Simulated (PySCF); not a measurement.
**Steps of a relaxation of Sm(CN)2**

Sm(CN)2 (singlet in the valence; each metal's 4f electrons, 6 of them, lie in its core potential, out of spins and levels). PySCF 2.14.0, RKS PBE0, Sm lcecp-0-SVP with ECP52, C def2-SVP, N def2-SVP; non-relativistic Hamiltonian with scalar-relativistic core potentials where named; density fitting; no spin-orbit coupling. Origin of the start: template. Columns: position (Å) and force (eV/Å). Energies are counted from the last step; some of the 15 steps are shown. Forces carry noise of the integration grid, about 0.01 to 0.03 eV/Å.

Run from Python with OMP_NUM_THREADS=2. Where DIIS fails, smearing, a level shift and second-order steps follow.
It took 36 s on 2 threads of Arm Neoverse V1, with other jobs on the host, from the converged density of the start.

```xyz
5
step 0  E = 0.074 eV
Sm    0.0000    0.0000   -0.3405     0.00    0.00    0.55
C     2.4084    0.0000    0.7373    -0.33    0.00   -0.13
N     3.4764    0.0000    1.2153    -0.26    0.00   -0.14
C    -2.4084    0.0000    0.7373     0.33    0.00   -0.13
N    -3.4764    0.0000    1.2153     0.26    0.00   -0.14
```

```xyz
5
step 5  E = 0.004 eV
Sm    0.0000    0.0000   -0.2907     0.00    0.00   -0.03
C     2.3203    0.0000    0.7485     0.08    0.00    0.08
N     3.4068    0.0000    1.1792    -0.10    0.00   -0.07
C    -2.3203    0.0000    0.7485    -0.08    0.00    0.08
N    -3.4068    0.0000    1.1792     0.10    0.00   -0.07
```

```xyz
5
step 9  E = 0.001 eV
Sm    0.0000    0.0000   -0.3105     0.00    0.00    0.01
C     2.2872    0.0000    0.7825     0.00    0.00    0.00
N     3.3939    0.0000    1.1551     0.01    0.00   -0.01
C    -2.2872    0.0000    0.7825     0.00    0.00    0.00
N    -3.3939    0.0000    1.1551    -0.01    0.00   -0.01
```

Problem. Where does the relaxation end?

Solution. It converges at step 14 in C2v:
```xyz
5
step 14  E = 0
Sm    0.0000    0.0000   -0.2287
C     2.3157    0.0000    0.8079
N     3.4495    0.0000    1.0888
C    -2.3157    0.0000    0.8079
N    -3.4495    0.0000    1.0888
```

Problem. How did the contacts change?

Solution. 
| contact | start (Å) | end (Å) |
| --- | --- | --- |
| Sm1–C2 (CN) | 2.639 | 2.537 |
| Sm1–C4 (CN) | 2.639 | 2.537 |


An lcecp potential fixes the number of 4f electrons, so in runs with it no electron can move into or out of that shell.
